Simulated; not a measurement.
Consider the formal hydrolysis of a C–Si bond: `F[SiH](Cl)C#[C][GeH3]` + H₂O → `OC#[C][GeH3]` + `F[SiH2]Cl`.

Program: an electronic-structure code. Geometries: PBE0-D4/def2-TZVP. ΔE: electronic, gas phase. CCSD(T)/CBS adds triple-zeta CCSD(T) − MP2 to the extrapolated MP2 energy (def2 sets, frozen cores). This one scheme is used for every species. Functionals use def2-TZVPP. B3LYP here is the variant with VWN-RPA as its local correlation; programs differ in this. HSE06 is defined as in plane-wave codes. For Ge outer-core shells are correlated without core-valence functions, which leaves a few kJ/mol of doubt a bond. Scalar relativity is left out up to krypton. One conformer a species, not always the lowest.

`F[SiH](Cl)C#[C][GeH3]`:

Cartesian coordinates in Å:
```
F 1.080 -1.473 -2.770
Si 1.665 -1.144 -1.332
Cl 2.128 -2.900 -0.418
C 0.410 -0.272 -0.369
C -0.406 0.334 0.293
Ge -1.701 1.275 1.330
H 2.891 -0.348 -1.499
H -1.781 0.609 2.707
H -1.241 2.731 1.456
H -3.045 1.189 0.602
```

H₂O:

Cartesian coordinates in Å:
```
O 0.370 0.121 0.004
H -0.070 -0.393 -0.677
H -0.300 0.272 0.674
```

`OC#[C][GeH3]`:

```xyz
8

O     0.594    1.905   -1.989
C     0.317    1.026   -1.074
C     0.008    0.184   -0.265
Ge   -0.468   -1.129    1.001
H     1.331    2.460   -1.709
H     0.357   -0.911    2.277
H    -1.964   -1.010    1.327
H    -0.176   -2.525    0.432
```

`F[SiH2]Cl`:

Z-matrix (Å, degrees):
```
Si
F 1 1.589
Cl 1 2.036 2 108.8
H 1 1.475 2 108.3 3 -118.2
H 1 1.475 2 108.3 3 118.2
```

```tsv
level	ΔE (kJ/mol)	difference from CCSD(T)/CBS
LDA (SPW92)	102.7	-39.4
PBE-D4	116.6	-25.5
revPBE-D4	120.9	-21.2
BLYP-D4	124.0	-18.1
r2SCAN-D4	123.6	-18.5
B97M-V	124.9	-17.2
PBE0-D4	119.4	-22.7
B3LYP-D4	124.6	-17.5
r2SCANh-D4	123.8	-18.3
r2SCAN0-D4	123.7	-18.4
HSE06-D4	119.3	-22.8
BHLYP-D4	126.8	-15.3
CAM-B3LYP-D4	120.7	-21.4
ωB97X-V	119.3	-22.8
ωB97M-V	125.8	-16.3
B2PLYP	127.6	-14.5
PBE	111.8	-30.3
revPBE	113.0	-29.1
r2SCAN	122.1	-20.0
PBE0	114.9	-27.2
B3LYP	116.9	-25.2
r2SCANh	122.1	-20.0
r2SCAN0	121.9	-20.2
BHLYP	119.5	-22.6
CAM-B3LYP	115.9	-26.2
LC-ωPBE	113.4	-28.7
RPA@PBE/def2-TZVPP	130.5	-11.6
HF/def2-SVP	100.5	-41.6
MP2/def2-SVP	113.0	-29.1
CCSD/def2-SVP	106.6	-35.5
CCSD(T)/def2-SVP	106.9	-35.2
HF/def2-TZVPP	118.4	-23.7
MP2/def2-TZVPP	143.3	1.2
SCS-MP2/def2-TZVPP	138.1	-4.0
CCSD/def2-TZVPP	133.7	-8.4
MP2/def2-QZVPP	147.3	5.2
SCS-MP2/def2-QZVPP	142.1	0.0
HF/CBS(def2)	119.4	-22.7
MP2/CBS(def2)	149.7	7.6
CCSD/CBS(def2)	140.1	-2.0
CCSD(T)/CBS	142.1	0
```

Largest T1 diagnostic among the species: 0.013.

In def2-TZVPP, CCSD(T) changes the Hartree–Fock value by +17.2 kJ/mol (the triples alone add +2.0 kJ/mol) and MP2 changes it by +24.9 kJ/mol. From BLYP to BHLYP (50 % exact exchange), in def2-TZVPP and without D4, ΔE moves by +4.8 kJ/mol.

CCSD(T)/CBS has its own doubt, a few kJ/mol and more with outer-core shells, so smaller differences from it don't rank the levels.

Wall times of runs on species here (3 to 10 atoms): BLYP-D4/def2-TZVPP single point (4 runs), 0.2 to 5.5 s each on 2 threads; LC-wPBE/def2-TZVPP single point (3 runs), 1.5 to 7 s each on 2 threads; CCSD(T)/def2-SVP single point (4 runs), 0.15 to 12 s each on 2 threads, plus one NVIDIA H100 GPU for one of the runs; r2SCAN-D4/def2-TZVPP single point (4 runs), 0.45 to 12 s each on 2 threads; wB97M-V/def2-TZVPP single point (4 runs), 0.55 to 31 s each on 2 threads; PBE0-D4/def2-TZVP vibrational analysis (4 runs), 0.8 s to 2.1 min each on 2 threads, plus one NVIDIA H100 GPU for one of the runs. They ran on AMD EPYC 7R13 or Arm Neoverse V2 (where recorded). Some hosts and some GPUs were shared, so the times are rough. The program was a development build.
